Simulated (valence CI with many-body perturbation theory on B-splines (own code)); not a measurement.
# Fr⁷²⁺ in three bases

Calculated by configuration interaction combined with many-body perturbation theory (CI+MBPT): five valence electrons over a frozen Dirac-Fock core [Ne], radial functions for each j: 9 s, 9 p, 8 d, 6 f, 3 g, 1 h, with the one-electron correlation potential Σ1, the two-electron term Σ2, the three-electron term Σ3, Breit, model QED; selected CI, second order for the rest, scaled by the run's own slope (own B-spline code, finite nucleus).

The last digits are not significant, and no measured levels were compared; by estimate large intervals hold to a few tenths of a per cent, small ones and those within an open d or f shell to about a per cent. Among the levels kept, up to 1200 cm⁻¹ of a level comes from second order outside the variational space, and about a tenth of that is noise between levels of different J, which matters for small intervals.

The reference run has the lowest level (3s^2 3p1/2^2 3p3/2) J=3/2 and an ionisation energy of 8954.94 eV. Its largest variational space holds 20000 state functions.

Levels are named by their leading jj configuration (3d3/2^4 stands for four electrons in 3d with j = 3/2), which in mixed levels can hold well under half, so a name can repeat and another be missing. Letters in brackets count levels of one name in rising energy.

Changed runs:
A. basis 6 s, 6 p, 5 d, 3 f, 1 g
B. basis 5 s, 5 p, 4 d, 2 f

Excitation energies of the reference run in cm⁻¹, and shifts in cm⁻¹:

```
                             Level  Reference      A      B
        (3s^2 3p1/2^2 3d3/2) J=3/2    2284260   +255   +693
        (3s^2 3p1/2^2 3d5/2) J=5/2    3809980   +378  +1027
        (3s^2 3p1/2 3p3/2^2) J=3/2    6171850   -141   -479
        (3s^2 3p1/2 3p3/2^2) J=5/2    6283190    +32    +80
        (3s^2 3p1/2 3p3/2^2) J=1/2    6437910    +28   +194
        (3s 3p1/2^2 3p3/2^2) J=5/2    8013280   -174   -517
        (3s 3p1/2^2 3p3/2^2) J=3/2    8275140    -66   -276
        (3s 3p1/2^2 3p3/2^2) J=1/2    8321050    -78   -117
(3s^2 3p1/2 3p3/2 3d3/2) J=5/2 [a]    8422590   +122   +162
(3s^2 3p1/2 3p3/2 3d3/2) J=1/2 [a]    8460740    +20    -69
(3s^2 3p1/2 3p3/2 3d3/2) J=3/2 [a]    8471230    +83   +135
    (3s^2 3p1/2 3p3/2 3d3/2) J=7/2    8541100   +353  +1004
            Ionisation energy (eV)    8954.94  -0.04  -0.16
```

Run times: 3 timed runs behind this took 18 to 37 s of wall time each, on one thread of Arm Neoverse V1. The hosts were shared, so the times are rough.
